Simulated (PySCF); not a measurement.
CH₇FOSi₂, SMILES O[Si@@H](F)C[SiH3]. Atoms are numbered in the order given.

```xyz
12

O      0.1931    -1.5485     0.6992
Si     0.5466     0.0761     0.8624
F      2.1688     0.2658     1.0388
C     -0.0376     0.8922    -0.7047
Si    -1.6489     0.1659    -1.4001
H      0.3625    -2.1145     1.4715
H     -0.0601     0.6576     2.1053
H     -0.1771     1.9772    -0.5117
H      0.7568     0.8006    -1.4764
H     -2.6865     0.0676    -0.3140
H     -2.1905     1.0634    -2.4819
H     -1.4122    -1.1976    -1.9800
```

The structure is a stationary point at PBE-D3(BJ)/def2-SVP. The structure was generated by enumeration; whether it is a known compound was not checked. The values are those of a single conformer.

Two levels are set side by side: PBE/pcSseg-1 (PySCF) and KT2/pcSseg-1 (PySCF). GIAO shifts against CFCl3 (¹⁹F), H2O (¹⁷O), TMS (²⁹Si), TMS (¹H), TMS (¹³C) at the same level; non-relativistic, no solvent, atoms listed together averaged. Differences are taken from unrounded values.

| quantity | KT2 | PBE | PBE minus KT2 |
|---|---|---|---|
| δ(¹⁷O) of O1 (ppm) | 77.7 | 81.3 | 3.6 |
| δ(²⁹Si) of Si2 (ppm) | 1.7 | -0.5 | -2.2 |
| δ(¹⁹F) of F3 (ppm) | -164.6 | -157.9 | 6.7 |
| δ(¹³C) of C4 (ppm) | -3.4 | -3.4 | 0.0 |
| δ(²⁹Si) of Si5 (ppm) | -73.2 | -74.4 | -1.1 |
| δ(¹H) of H6 (ppm) | 2.71 | 2.67 | -0.03 |
| δ(¹H) of H7 (ppm) | 5.75 | 5.79 | 0.04 |

Rough cost on one machine, each run with all the roots and properties that it gave: KT2 against PBE within a factor of 2.
